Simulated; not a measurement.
All-electron atom: Es XXX in [Xe] 4f14 5d2.

Calculated with a radial shooting solver on a logarithmic mesh with Libxc functionals: scalar-relativistic Kohn-Sham, PBEsol, spin-polarised, spherical densities, finite nucleus; open shells are filled with parallel spins first (spin-orbit coupling, left out, can overturn this in heavy ions); Fermi nuclear charge, rms radius 5.85 fm (estimated from 0.836 A^(1/3) + 0.57 fm).

Energy parts (Ry):
| part | energy |
|---|---|
| total | -66877.8385 |
| kinetic | 81407.5247 |
| electron-nucleus | -167503.9265 |
| Hartree | 20215.9739 |
| exchange-correlation | -997.4106 |

Orbitals (lengths in bohr, moments of r in powers of bohr; <r^-3> diverges for s and p1/2; r(90%) holds 90 % of the orbital's charge):
orbital	occ.	eigenvalue (Ry)	<r^4>	<r^-3>	<r>	r(90%)
1s up	1	-10272.93	1.313e-07	-	0.01220	0.0228
1s down	1	-10272.93	1.313e-07	-	0.01220	0.0228
2s up	1	-2026.099	0.00001729	-	0.05116	0.0802
2s down	1	-2026.047	0.00001729	-	0.05116	0.0802
2p up	3	-1648.328	0.00001706	65310	0.04873	0.0799
2p down	3	-1648.281	0.00001706	65310	0.04873	0.0799
3s up	1	-567.4837	0.0006060	-	0.1321	0.194
3s down	1	-567.4580	0.0006060	-	0.1321	0.194
3p up	3	-464.2855	0.0007666	16350	0.1381	0.207
3p down	3	-464.2581	0.0007665	16350	0.1381	0.207
3d up	5	-384.7320	0.0005969	1691	0.1260	0.195
3d down	5	-384.6908	0.0005969	1690	0.1260	0.195
4s up	1	-192.8047	0.01157	-	0.2828	0.404
4s down	1	-192.7563	0.01156	-	0.2828	0.404
4p up	3	-158.9347	0.01652	4537	0.3071	0.442
4p down	3	-158.8878	0.01650	4536	0.3070	0.442
4d up	5	-128.4779	0.01986	436.9	0.3160	0.465
4d down	5	-128.4217	0.01981	437.0	0.3159	0.465
4f up	7	-97.68965	0.01915	101.9	0.3035	0.464
4f down	7	-97.63147	0.01907	102.0	0.3033	0.463
5s up	1	-85.25012	0.1547	-	0.5505	0.768
5s down	1	-85.00390	0.1541	-	0.5497	0.767
5p up	3	-73.27461	0.2269	1396	0.6045	0.846
5p down	3	-72.99054	0.2265	1402	0.6039	0.846
5d up	2	-61.47564	0.3187	130.4	0.6535	0.924
5d down	0	-61.17889	0.3191	130.8	0.6533	0.924

The highest occupied level is 5d up at -836.42 eV. The electron density at the nucleus is 1.254e+07 e/bohr^3 (large components only). The density falls to 0.001 e/bohr^3 at r = 1.45 bohr. The spin density at the nucleus is -100.85 e/bohr^3 (1s -3.29, 2s -22.72, 3s 2.65, 4s 15.40, 5s -92.88). Summed over all electrons, <r^2> = 7.918 bohr^2, which gives a Langevin (diamagnetic) susceptibility term of -6.27 x 10^-6 cm^3/mol. Spin moment in Bohr magnetons: 2.

Timing: the run behind this took 0.25 s of wall time on one thread (processor not recorded).
